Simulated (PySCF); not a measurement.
H₇AlN₂O₂Si (SMILES N[SiH2][NH][Al]([OH])[OH]), singlet, geometry from GFN2-xTB (such geometries of metal compounds can be far from the true shape); CASSCF(2,4)/STO-3G run with PySCF.

A correct input:

PySCF was given this input:
```python
from pyscf import gto, scf, mcscf
import numpy

mol = gto.M(
    atom='''
Si   -1.565610    0.806415    0.497000
N    -3.020231   -0.107023    0.684401
N    -0.448067   -0.315283   -0.202775
Al    1.343564   -0.306275   -0.371285
O     1.988550   -1.556263   -1.227709
O     2.295965    0.865967    0.298899
H    -0.951658    1.324877    1.730679
H    -1.946203    1.914847   -0.389500
H    -3.847614    0.384310    0.978744
H    -2.967274   -0.992981    1.162223
H    -0.895369   -1.042411   -0.742280
H     2.674833   -2.078351   -1.615277
H     2.387470    1.659980    0.803211
''',
    basis='sto-3g',
    charge=0,
    spin=0,
    verbose=4,
)

mf = scf.RHF(mol)
mf.kernel()
mc = mcscf.CASSCF(mf, 4, 2)
mc.fix_spin_(ss=0.0)
mc.kernel()
occ = numpy.linalg.eigvalsh(mc.fcisolver.make_rdm1(mc.ci, mc.ncas, mc.nelecas))[::-1]
ss = mc.fcisolver.spin_square(mc.ci, mc.ncas, mc.nelecas)[0]
print('natural occupations', occ.round(4), ' <S^2>', round(ss, 4))
```

It converges to -783.97116 Eh.

Edit:
```diff
 mf.kernel()
-mc = mcscf.CASSCF(mf, 4, 2)
+mc = mcscf.CASSCF(mf, 2, 4)
 mc.fix_spin_(ss=0.0)
```

Q: What happens when this is run?

A: The numbers of orbitals and electrons are swapped; PySCF takes orbitals first. The run ends without an error, but with the wrong result: -783.95983 Eh against -783.97116 Eh for the correct input (7.11 kcal/mol).

Edit:
```diff
 mf.kernel()
-mc = mcscf.CASSCF(mf, 4, 2)
+mc = mcscf.CASSCF(mf, 4, 3)
 mc.fix_spin_(ss=0.0)
```

Q: Predict the outcome of the edited job.

A: The active electrons leave an odd number for the core. The run stops with an error: `AssertionError`.
